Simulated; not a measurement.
Tc4+, configuration [Kr] 4d2.75 4f0.25 (fractional occupations, a model configuration). All-electron calculation, Dirac Kohn-Sham, PBE, spin-unpolarised, spherical densities, finite nucleus; open shells fill j = l - 1/2 first; Fermi nuclear charge, rms radius 4.4112 fm. Program: a radial shooting solver on a logarithmic mesh with Libxc functionals.

Radial electron density D(r) = 4 pi r^2 rho(r):

```
   r/bohr * D(r) (the largest magnitude, 67.4, reaches the edge; | marks zero)
 0.005701 |            *
 0.007604 |                   *
  0.01014 |                           *
  0.01342 |                                  *
   0.0179 |                                         *
  0.02387 |                                            *
  0.03184 |                                          *
  0.04246 |                                      *
  0.05664 |                                      *
  0.07554 |                                              *
   0.1007 |                                                      *
   0.1344 |                                                 *
   0.1792 |                                     *
    0.239 |                                   *
   0.3188 |                                          *
   0.4252 |                                  *
   0.5672 |                *
   0.7564 |         *
    1.009 |         *
    1.335 |      *
     1.78 |  *
    2.375 |*
    3.167 *
    4.224 *
    5.634 *
    7.515 *
```

D(r) has 4 maxima, at r = 0.0243, 0.107, 0.329, 0.931 bohr, and minima at 0.0483, 0.212, 0.806 bohr, inside which lie 2.04, 11.08, 29.33 electrons.

The run behind this took 0.12 s of wall time on one thread (processor not recorded).
